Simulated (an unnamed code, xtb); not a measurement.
**Relative energy of two isomers of C4H8OSi**

Structure I: `C[Si@@H]1C=CCO1`, a singlet. Structure II: `C#C[Si@H](O)CC`, a singlet. Both are isolated molecules in the gas phase, relaxed with B3LYP-D3(BJ)/def2-SVP, each in the lowest conformer that the search found.

Task: Which of the two would you expect CCSD(T)/def2-SVP + ΔMP2/def2-TZVPP electronic energies to favour?

Result: Structure I; the calculation gives E(II) − E(I) = +0.631 eV.

Level by level:

```tsv
level	geometry	E(II) − E(I) (eV)	departure from the last row (eV)	job, with rough time for the two
GFN2-xTB	GFN2-xTB	+1.175	+0.544	optimisation
HF/STO-3G	GFN2-xTB	+1.786	+1.155	single point, 0.48 s
r2SCAN-D4/def2-SVP	GFN2-xTB	+1.053	+0.422	single point, 5.6 s
B3LYP-D3(BJ)/def2-SVP	B3LYP-D3(BJ)/def2-SVP	+0.919	+0.288	optimisation, 2.8 min
HF/def2-SVP	B3LYP-D3(BJ)/def2-SVP	+0.768	+0.137	part of the CCSD(T) run
MP2/def2-SVP	B3LYP-D3(BJ)/def2-SVP	+0.635	+0.003	part of the CCSD(T) run
CCSD(T)/def2-SVP	B3LYP-D3(BJ)/def2-SVP	+0.743	+0.111	single point
CCSD(T)/def2-SVP + ΔMP2/def2-TZVPP	B3LYP-D3(BJ)/def2-SVP	+0.631		single point, 79 s
```

As drawn, II has 1 C≡C, 1 O–H in place of 1 C=C, 1 C–O, 1 C–H. Structure I has a 5-membered ring, II no ring.

None of the levels shown reverses the order. The largest departure from CCSD(T)/def2-SVP + ΔMP2/def2-TZVPP is that of HF/STO-3G, 1.155 eV. The last row adds to CCSD(T) the change of the MP2 difference between the two basis sets, here −0.111 eV.

With thermal terms from frequencies at re-optimised GFN2-xTB minima (ideal gas, soft modes damped towards free rotors, one conformer each, 298.15 K, 1 atm): the zero-point term adds −0.077 eV; ΔH is +0.604 and ΔG +0.499 eV.

The correlated steps freeze 10 core orbitals. Programs: unnamed code, xtb 6.7.1; the last row on 2 threads of Arm Neoverse V1 on a shared host.
